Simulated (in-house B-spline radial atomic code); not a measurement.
**Cf IV (Cf3+): [Rn] 5f9**

Method: Dirac-Kohn-Sham B3LYP, spherical fractional occupations, Fermi nucleus of rms radius 5.84348 fm. Calculated with a B-spline radial code for spherical atoms.

Effective charges: Z_r = [3n² - l(l+1)]/(2<r>) from the radius, Z_e = n√(-2ε) from the energy, and Slater's rules. Values are occupation-weighted means over j. An effective charge above Z reflects the relativistic contraction of the inner shells.

| shell | electrons | ε (eV) | <r> (bohr) | Z_r | Z_e | Slater |
| --- | --- | --- | --- | --- | --- | --- |
| 1s | 2 | -135310 | 0.0124 | 120.94 | 99.73 | 97.70 |
| 2s | 2 | -25963 | 0.05116 | 117.27 | 87.37 | 93.85 |
| 2p | 6 | -21606 | 0.0484 | 103.31 | 79.70 | 93.85 |
| 3s | 2 | -6724.7 | 0.1336 | 101.05 | 66.70 | 86.75 |
| 3p | 6 | -5507.7 | 0.1382 | 90.47 | 60.36 | 86.75 |
| 3d | 10 | -4331.2 | 0.1278 | 82.14 | 53.53 | 76.85 |
| 4s | 2 | -1806.1 | 0.2887 | 83.13 | 46.09 | 70.25 |
| 4p | 6 | -1401.7 | 0.3111 | 73.93 | 40.60 | 70.25 |
| 4d | 10 | -965.67 | 0.3247 | 64.68 | 33.70 | 58.85 |
| 4f | 14 | -551.41 | 0.316 | 56.96 | 25.46 | 47.45 |
| 5s | 2 | -437.85 | 0.5906 | 63.49 | 28.36 | 40.35 |
| 5p | 6 | -306.46 | 0.6626 | 55.09 | 23.73 | 40.35 |
| 5d | 10 | -160.06 | 0.7736 | 44.59 | 17.15 | 26.85 |
| 6s | 2 | -86.949 | 1.294 | 41.74 | 15.17 | 12.60 |
| 6p | 6 | -54.435 | 1.587 | 33.41 | 12.00 | 12.60 |
| 5f | 9 | -33.026 | 1.132 | 27.83 | 7.79 | 17.20 |

The least bound orbital is 5f7/2 at -32.28 eV, while the most diffuse is 6p3/2 (<r> = 1.666 bohr against 1.146 bohr): energy order and size order differ.

Spin-orbit splittings of the orbital energies (j = l + 1/2 above j = l - 1/2 when positive): 2p 5267 eV, 3p 1236 eV, 3d 240.8 eV, 4p 333.2 eV, 4d 59.89 eV, 4f 16.37 eV, 5p 84.78 eV, 5d 12.71 eV, 6p 14.22 eV, 5f 1.736 eV.

For the 1s electron the small component carries 14.8 % of the norm, the zero-frequency Breit interaction raises the level by 639.6 eV, self-energy by 455.6 eV, and vacuum polarisation lowers it by 125.3 eV.

Caution: exact exchange at fractional occupations of open shells leaves self-interaction of up to several eV.

The calculation behind this took 1.9 s of wall time on one thread (processor not recorded).
